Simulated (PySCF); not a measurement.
Geometry:
| atom | x (Å) | y (Å) | z (Å) |
| --- | --- | --- | --- |
| Zr1 | 0.103 | 0.506 | -0.013 |
| C2 | 0.124 | 2.695 | -0.292 |
| C3 | -1.432 | 0.063 | 1.508 |
| C4 | -0.496 | -0.364 | -1.950 |
| S5 | 2.348 | -0.236 | 0.685 |
| Si6 | 1.642 | -2.245 | 0.696 |
| H7 | 0.900 | 3.002 | -1.016 |
| H8 | -0.850 | 3.054 | -0.673 |
| H9 | 0.324 | 3.222 | 0.659 |
| H10 | -2.188 | -0.646 | 1.124 |
| H11 | -1.953 | 1.001 | 1.779 |
| H12 | -1.010 | -0.365 | 2.435 |
| H13 | 0.277 | -1.014 | -2.397 |
| H14 | -0.697 | 0.458 | -2.664 |
| H15 | -1.422 | -0.961 | -1.855 |
| H16 | 0.182 | -2.199 | 0.318 |
| H17 | 1.744 | -2.866 | 2.047 |
| H18 | 2.347 | -3.088 | -0.312 |

All values are calculated (PySCF 2.14.0 with density-fitted response routines): shieldings: GIAO PBE0/pcSseg-1 (def2-TZVP on Zr), PBE0-D3(BJ)/def2-SVP geometry. In vacuum, scalar relativity only through the core potential, one averaged value for each set of equivalent atoms, one computed conformer.

Shifts are taken against calculated references (same method and geometry level): TMS for 13C and 1H and 29Si; 33S vs CS2.

```csv
atoms,nucleus,count,δ (ppm)
Si6,29Si,1,-71.2
H7/H8/H9/H10/H11/H12/H13/H14/H15,1H,9,1.18
H16/H17/H18,1H,3,?
S5,33S,1,?
C2/C3/C4,13C,3,49.8
```

Task: Complete the table.

Result: 
- H16/H17/H18: 4.94 ppm, hydrogen on a silicon bonded to S
- S5: 31 ppm, sulfur bonded to Si, Zr

Zr is described by an effective core potential, so it has no shielding of its own here; spin–orbit effects on the atoms bonded to it, which can be large, are absent, and the values of these neighbours are rough. Shifts are as computed, not scaled to solution data. Of 1309 compounds with measured shifts, 239 miss one by over three times the rms of a fit or turn the order of signals round; such compounds aren't used in these exercises.

The PBE0/pcSseg-1 Zr:def2-TZVP NMR shielding run behind this (18 atoms in its input) needed 47 s of wall time on one thread of Arm Neoverse V1, with a peak memory of 1.2 GiB. The host was shared with other jobs, which can slow a run.
